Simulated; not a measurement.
Reactions of `CS[Si]S`.

Calculated with an electronic-structure code (gas phase, PBE0-D4/def2-TZVP geometries, no zero-point term in ΔE). CCSD(T)/CBS adds triple-zeta CCSD(T) − MP2 to the extrapolated MP2 energy (def2 sets, frozen cores). Small cases extrapolate CCSD(T) itself. Open shells (•) are unrestricted, without spin–orbit coupling. Spin–orbit coupling would lower the free atoms: a little for C, S, Si. Bonds to Zn are less sure, by a few kJ/mol each and by 10 to 20 or more in all where they break to atoms, as the def2 sets lack core-valence functions. Scalar relativity is left out up to krypton. Each species was taken in one conformer, which may not be the lowest.

| reaction | CCSD(T)/CBS(def2) (kcal/mol) |
| --- | --- |
| `CS[Si]S` + H₂ → `CS[SiH]` + H₂S | ? |
| `CS[Si]S` + `O[SiH3]` → `CS[Si]O[SiH3]` + H₂S | -8.6 |
| `CS[Si]S` + H₂S → `S[Si]S` + CH₃SH | 1.3 |
| `CS[Si]S` + H₂O → `CS[Si]O` + H₂S | ? |
| `CS[Si]S` → `C[SiH]1SS1` | -11.9 |
| `CS[Si]S` + H–F → `F[Si]S` + CH₃SH | -11.7 |
| `CS[Si]S` → C• + 4 H• + 2 S• + Si• | ? |
| `CS[Si]S` → `[CH2]` (triplet) + `S[Si]S` | 101.7 |
| `CS[Si]S` + `S[CH2][ZnH]` → `CS[CH2][ZnH]` + `S[Si]S` | -1.5 |

**Question.** Fill in the missing values. (Best estimate.)

**Answer.** Computed: `CS[Si]S` + H₂ → `CS[SiH]` + H₂S: +18.2 kcal/mol; `CS[Si]S` + H₂O → `CS[Si]O` + H₂S: -6.3 kcal/mol; `CS[Si]S` → C• + 4 H• + 2 S• + Si•: +640.1 kcal/mol.

Largest T1 diagnostic: 0.016, for `CS[SiH]`.

Extrapolated directly: `CS[Si]S` + H₂S → `S[Si]S` + CH₃SH; `CS[Si]S` + H₂O → `CS[Si]O` + H₂S; `CS[Si]S` + H–F → `F[Si]S` + CH₃SH; `CS[Si]S` → C• + 4 H• + 2 S• + Si•; `CS[Si]S` → `[CH2]` (triplet) + `S[Si]S`.

Wall-clock times of runs on species here (2 to 11 atoms): PBE0-D4/def2-TZVP relaxation (16 runs), 0.15 to 81 s each; PBE0-D4/def2-TZVP vibrational analysis (14 runs), 0.15 s to 2.1 min each. They ran on 2 to 4 threads of various AMD EPYC, Arm Neoverse and Intel Xeon processors (where recorded). Some hosts were shared, so the times are rough. The program was a development build.
